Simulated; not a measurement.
The gradient vanishes at this geometry of H4NSi.

```xyz
6

N      1.1599    -0.7031    -0.1121
Si    -0.4058     0.0710     0.0722
H      1.9181    -0.0683    -0.4062
H     -0.8171    -0.1528     1.4969
H     -1.3551    -0.6820    -0.8102
H     -0.5001     1.5352    -0.2407
```
Charge 0, spin multiplicity 2.

Task: Is this stationary point a minimum or a saddle point for PBE/def2-TZVP, unrestricted? Give the evidence from the Hessian.

Result: First-order saddle, 105i cm⁻¹. Harmonic wavenumbers (cm⁻¹): 105i, 561, 600, 744, 851, 863 (the lowest ones). The lowest imaginary mode moves mainly H3. Stepping along it and relaxing lowers the energy by 0.22 kJ/mol: the bonds are kept (that point against this one: another conformation, H–N–Si–H torsions 32/88/156° against 2/121/124°), and the point group is then C1 (minimum). Another start of this set ends 6.92 kJ/mol lower than the final point (bonds 3 H–N, 1 H–Si, 1 N–Si; Cs). At the final point <S²> = 0.75.
